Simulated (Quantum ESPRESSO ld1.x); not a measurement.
Input (ld1.x (Quantum ESPRESSO 7.5)):

```
 &input
    zed=97.4,
    iswitch=1,
    rel=1,
    lsd=1,
    dft='PZ',
    config='[Rn] 5f9 7s1',
    verbosity='high',
    prefix='ld1',
    max_out_wfc=37,
    file_charge='ld1.rho',
 /
```

Output (excerpt):

```
     Program LD1 v.7.5 starts

     --------------------------- All-electron run ----------------------------

     scalar relativistic calculation

     atomic number is 97.40
     dft =PZ   lsd =1 sic =0 latt =0  beta=0.20 tr2=1.0E-14
     Exchange-correlation= PZ
                           (   1   1   0   0   0   0   0)
     mesh =2149 r(mesh) = 100.00036 a.u. xmin = -8.00 dx = 0.00800
     1 Ry =  13.60569312 eV, c = 137.03599908

     n l     nl                  e(Ry)          e(Ha)          e(eV)
     1 0     1S 1( 1.00)   -9824.037289168   -4912.018644584-133662.8365853
     2 0     2S 1( 1.00)   -1878.806795125    -939.403397563 -25562.4686919
     2 1     2P 1( 3.00)   -1525.555711780    -762.777855890 -20756.2428565
     3 0     3S 1( 1.00)    -483.515542564    -241.757771282  -6578.5640923
     3 1     3P 1( 3.00)    -386.886815872    -193.443407936  -5263.8632901
     4 0     4S 1( 1.00)    -127.773824995     -63.886912498  -1738.4514520
     4 1     4P 1( 3.00)     -96.317489978     -48.158744989  -1310.4662110
     3 2     3D 1( 5.00)    -310.858236901    -155.429118450  -4229.4417760
     5 0     5S 1( 1.00)     -29.794122943     -14.897061471   -405.3696936
     5 1     5P 1( 3.00)     -19.788539304      -9.894269652   -269.2367931
     4 2     4D 1( 5.00)     -67.408798731     -33.704399365   -917.1434293
     6 0     6S 1( 1.00)      -5.003499545      -2.501749772    -68.0760794
     5 2     5D 1( 5.00)     -10.035022547      -5.017511273   -136.5334373
     4 3     4F 1( 7.00)     -37.674221714     -18.837110857   -512.5838993
     6 1     6P 1( 3.00)      -2.651991644      -1.325995822    -36.0821845
     5 3     5F 1( 7.00)      -1.224764177      -0.612382089    -16.6637655
     7 0     7S 1( 1.00)      -0.952771287      -0.476385644    -12.9631138
     1 0     1S 2( 1.00)   -9824.036561571   -4912.018280786-133662.8266858
     2 0     2S 2( 1.00)   -1878.803616734    -939.401808367 -25562.4254476
     2 1     2P 2( 3.00)   -1525.552705231    -762.776352615 -20756.2019503
     3 0     3S 2( 1.00)    -483.470992679    -241.735496339  -6577.9579603
     3 1     3P 2( 3.00)    -386.840268211    -193.420134105  -5263.2299769
     4 0     4S 2( 1.00)    -127.740569873     -63.870284937  -1737.9989931
     4 1     4P 2( 3.00)     -96.286592179     -48.143296089  -1310.0458250
     3 2     3D 2( 5.00)    -310.820261882    -155.410130941  -4228.9250996
     5 0     5S 2( 1.00)     -29.653918686     -14.826959343   -403.4621175
     5 1     5P 2( 3.00)     -19.614865693      -9.807432846   -266.8738433
     4 2     4D 2( 5.00)     -67.374815863     -33.687407932   -916.6810689
     6 0     6S 2( 1.00)      -4.823075029      -2.411537514    -65.6212787
     5 2     5D 2( 5.00)      -9.835282818      -4.917641409   -133.8158398
     4 3     4F 2( 7.00)     -37.627198395     -18.813599198   -511.9441144
     6 1     6P 2( 3.00)      -2.514766780      -1.257383390    -34.2151451
     5 3     5F 2( 2.00)      -1.032364611      -0.516182305    -14.0460361
     7 0     7S 2( 0.00)      -0.873885944      -0.436942972    -11.8898240

     final scf error:  7.6E-16 reached in  34 iterations

     Etot =  -64813.333114 Ry,  -32406.666557 Ha, -881830.320626 eV
     Total magnetization:    6.00 Bohr mag.

     Ekin =   78435.037828 Ry,   39217.518914 Ha, 1067163.054774 eV
     Encl = -166074.833919 Ry,  -83037.416960 Ha,-2259563.225760 eV
     Eh   =   23843.274498 Ry,   11921.637249 Ha,  324404.275871 eV
     Exc  =   -1016.811520 Ry,    -508.405760 Ha,  -13834.425511 eV
```

Run on one thread of a shared host, so times are rough (Intel(R) Xeon(R) Processor @ 2.60GHz): 1 s of CPU time, 2 s wall, 34 iterations on 2149 mesh points.
